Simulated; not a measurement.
C10H14Br2MnO4⁺, that is trans-MnBr2(acac)2 with one electron fewer. Charge 1, multiplicity 3. Geometry PBE-D4/def2-SVP; atoms count from 1.

| atom | x (Å) | y (Å) | z (Å) |
| --- | --- | --- | --- |
| Mn1 | -0.001 | 0.002 | 0.001 |
| Br2 | 0.970 | -1.999 | -0.844 |
| Br3 | -0.972 | 2.003 | 0.845 |
| O4 | 1.173 | -0.056 | 1.487 |
| C5 | 1.018 | -0.617 | 2.628 |
| C6 | 2.157 | -0.472 | 3.588 |
| C7 | -0.160 | -1.337 | 2.977 |
| C8 | -1.273 | -1.507 | 2.105 |
| C9 | -2.486 | -2.274 | 2.530 |
| O10 | -1.305 | -1.020 | 0.921 |
| H11 | 1.957 | -0.965 | 4.555 |
| H12 | 3.073 | -0.901 | 3.133 |
| H13 | 2.361 | 0.606 | 3.753 |
| H14 | -0.213 | -1.788 | 3.977 |
| H15 | -2.394 | -2.672 | 3.555 |
| H16 | -2.658 | -3.108 | 1.819 |
| H17 | -3.376 | -1.614 | 2.464 |
| O18 | -1.175 | 0.060 | -1.485 |
| C19 | -1.018 | 0.617 | -2.628 |
| C20 | -2.155 | 0.468 | -3.590 |
| C21 | 0.161 | 1.336 | -2.978 |
| C22 | 1.272 | 1.508 | -2.104 |
| C23 | 2.485 | 2.276 | -2.529 |
| O24 | 1.302 | 1.024 | -0.919 |
| H25 | -1.963 | 0.978 | -4.550 |
| H26 | -2.340 | -0.611 | -3.771 |
| H27 | -3.079 | 0.874 | -3.129 |
| H28 | 0.215 | 1.783 | -3.979 |
| H29 | 2.399 | 2.664 | -3.558 |
| H30 | 3.377 | 1.621 | -2.449 |
| H31 | 2.648 | 3.118 | -1.825 |

Single mean-field runs in def2-TZVP are fitted with def2-universal-jkfit. The relaxed charge 1 triplet is spin-contaminated (final ⟨S²⟩ up to 3.12, 2.00 for a pure state). The name describes the quartet; other states may take another shape.

**Question.** Estimate the Mulliken populations of the heavy atoms from the PBE0/def2-TZVP orbitals of the program.

**Answer.** 
```
atom  charge (e)  spin (α − β)  d electrons
 Mn1        0.24          3.29         5.22
 Br2       -0.18         -0.11            –
 Br3       -0.18         -0.11            –
  O4       -0.21         -0.17            –
  C5        0.43          0.05            –
  C6       -0.39         -0.01            –
  C7       -0.36         -0.31            –
  C8        0.43          0.05            –
  C9       -0.39         -0.01            –
 O10       -0.21         -0.17            –
 O18       -0.21         -0.17            –
 C19        0.43          0.05            –
 C20       -0.39         -0.01            –
 C21       -0.36         -0.31            –
 C22        0.43          0.05            –
 C23       -0.39         -0.01            –
 O24       -0.21         -0.17            –
```
Mulliken values depend strongly on the basis.

**Question.** Where does the spin sit?

**Answer.** Summed by element: Mn 3.29, Br -0.22, O -0.67, C -0.43, H 0.03, of 2 unpaired in all. Largest on single atoms: Mn1 3.29, C7 -0.31, C21 -0.31.

**Question.** And the Mayer bond orders between heavy atoms (over 0.3)?

**Answer.** Mn1–Br2 1.03 (2.38 Å); Mn1–Br3 1.03 (2.38 Å); Mn1–O4 0.69 (1.89 Å); Mn1–O10 0.69 (1.89 Å); Mn1–O18 0.69 (1.89 Å); Mn1–O24 0.69 (1.89 Å); O4–C5 1.37 (1.28 Å); C5–C6 0.99 (1.50 Å); C5–C7 1.29 (1.42 Å); C7–C8 1.29 (1.42 Å); C8–C9 0.99 (1.50 Å); C8–O10 1.37 (1.28 Å); O18–C19 1.36 (1.28 Å); C19–C20 0.99 (1.50 Å); C19–C21 1.29 (1.42 Å); C21–C22 1.29 (1.42 Å); C22–C23 0.99 (1.50 Å); C22–O24 1.36 (1.28 Å).
